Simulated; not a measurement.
Isolated molecules relaxed with PBE0-D4/def2-TZVP; ΔE leaves out vibrations. CCSD(T)/CBS adds triple-zeta CCSD(T) − MP2 to the extrapolated MP2 energy (def2 sets, frozen cores). This one scheme is used for every species. DFT in def2-TZVPP. B3LYP here is the variant with VWN-RPA as its local correlation; programs differ in this. For Br outer-core shells are correlated without core-valence functions, which leaves a few kJ/mol of doubt a bond. Scalar relativity is left out up to krypton. One conformer a species, not always the lowest.

Consider the formal exchange of groups at the Al–Br bond: `[SiH3][CH2][AlH][Br]` + BH₃ → `[BH2][AlH][CH2][SiH3]` + HBr.

| level | ΔE (kcal/mol) |
| --- | --- |
| PBE-D4 | 43.8 |
| B3LYP | 46.8 |

(1) What does CCSD(T)/CBS give? (An estimate is asked.)

Largest T1 diagnostic among the species: 0.011.

Answers

(1) Computed: +48.2 kcal/mol. The listed levels differ from it by -4.4, -1.4 kcal/mol.

From PBE to PBE0 (25 % exact exchange), in def2-TZVPP and without D4, ΔE moves by +2.1 kcal/mol. In def2-TZVPP, CCSD(T) changes the Hartree–Fock value by −4.7 kcal/mol (the triples alone add −0.2 kcal/mol) and MP2 changes it by −1.3 kcal/mol.

CCSD(T)/CBS has its own doubt, a few kJ/mol and more with outer-core shells, so smaller differences from it don't rank the levels.

Wall-clock times of runs on species here (2 to 12 atoms): PBE-D4/def2-TZVPP single point (4 runs), 0.55 to 3.9 s each; CCSD(T)/def2-TZVPP single point (4 runs), 0.85 s to 9.5 min each. They ran on 2 to 4 threads of various AMD EPYC and Arm Neoverse processors (where recorded). Some hosts were shared, so the times are rough. The program was a development build.
